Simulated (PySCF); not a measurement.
Isomers of C3H10BN, mass 71.091 u with the commonest isotopes. Method: PBE0-D3(BJ)/def2-SVP geometry optimisation, gas phase in PySCF. One conformer each, none proved a minimum here; rigid rotors.

Question: Order these by out-of-plane moment Σ m c² = (Ia + Ib − Ic)/2, smallest first.
A. `[CH3:1][CH2:2][BH:3][NH:4][CH3:5]` with C1–C2–B3–N4 -128°, C2–B3–N4–C5 -179°
B. `[BH2:1][NH:2][CH2:3][CH2:4][CH3:5]` with B1–N2–C3–C4 -113°, N2–C3–C4–C5 -179°
C. `[CH2:1]=[CH:2][BH2-:3][NH2+:4][CH3:5]` with C1–C2–B3–N4 0°, C2–B3–N4–C5 179°
D. `[BH2:1][NH:2][CH:3]([CH3:4])[CH3:5]` with B1–N2–C3–C4 117°
E. `[CH3:1][BH:2][NH:3][CH2:4][CH3:5]` with C1–B2–N3–C4 179°, B2–N3–C4–C5 -116°

Answer: C (4.99 u·Å²), A (10.53 u·Å²), E (12.14 u·Å²), D (12.77 u·Å²), B (13.52 u·Å²).

Question: Order these by rotational constant B, smallest first.
A. `[BH2:1][NH:2][CH:3]([CH3:4])[CH3:5]` with B1–N2–C3–C4 117°
B. `[CH2:1]=[CH:2][BH2-:3][NH2+:4][CH3:5]` with C1–C2–B3–N4 0°, C2–B3–N4–C5 179°
C. `[CH3:1][BH:2][NH:3][CH2:4][CH3:5]` with C1–B2–N3–C4 179°, B2–N3–C4–C5 -116°
D. `[BH2:1][NH:2][CH2:3][CH2:4][CH3:5]` with B1–N2–C3–C4 -113°, N2–C3–C4–C5 -179°
E. `CNB(C)C`
F. `[CH3:1][CH2:2][BH:3][NH:4][CH3:5]` with C1–C2–B3–N4 -128°, C2–B3–N4–C5 -179°

Answer: F (1959 MHz), C (2074 MHz), D (2156 MHz), B (2503 MHz), E (3463 MHz), A (3611 MHz).

Question: Order these by rotational constant A, smallest first.
A. `[CH2:1]=[CH:2][BH2-:3][NH2+:4][CH3:5]` with C1–C2–B3–N4 0°, C2–B3–N4–C5 179°
B. `[CH3:1][CH2:2][BH:3][NH:4][CH3:5]` with C1–C2–B3–N4 -128°, C2–B3–N4–C5 -179°
C. `CNB(C)C`
D. `[BH2:1][NH:2][CH2:3][CH2:4][CH3:5]` with B1–N2–C3–C4 -113°, N2–C3–C4–C5 -179°
E. `[CH3:1][BH:2][NH:3][CH2:4][CH3:5]` with C1–B2–N3–C4 179°, B2–N3–C4–C5 -116°
F. `[BH2:1][NH:2][CH:3]([CH3:4])[CH3:5]` with B1–N2–C3–C4 117°

Answer: C (7122 MHz), F (7519 MHz), A (12472 MHz), E (16290 MHz), D (17526 MHz), B (17980 MHz).

| SMILES | point group | Ia (u·Å²) | Ib (u·Å²) | Ic (u·Å²) | κ | μa (D) | μb (D) | μc (D) |
| --- | --- | --- | --- | --- | --- | --- | --- | --- |
| C=C[BH2-][NH2+]C | Cs | 40.52 | 201.95 | 232.49 | -0.94 | 3.53 | 3.46 | 0.02 |
| CNB(C)C | – | 70.96 | 145.93 | 207.44 | -0.56 | 1.29 | 0.64 | 0.00 |
| CBNCC | C1 | 31.02 | 243.68 | 250.42 | -0.99 | 1.27 | 0.55 | 1.02 |
| BNCCC | C1 | 28.84 | 234.39 | 236.18 | -1.00 | 1.89 | 0.84 | 0.96 |
| CCBNC | C1 | 28.11 | 257.94 | 265.00 | -0.99 | 1.40 | 0.85 | 0.81 |
| BNC(C)C | Cs | 67.22 | 139.97 | 181.64 | -0.65 | 2.10 | 0.00 | 0.79 |

Cost: 6 timed runs behind this (PBE0-D3(BJ)/def2-SVP geometry optimisation; inputs of 15 atoms) took 25 to 59 s of wall time each (median 43 s), on one thread of Arm Neoverse V1 or Arm Neoverse V2. The hosts were shared with other jobs, which can slow a run.
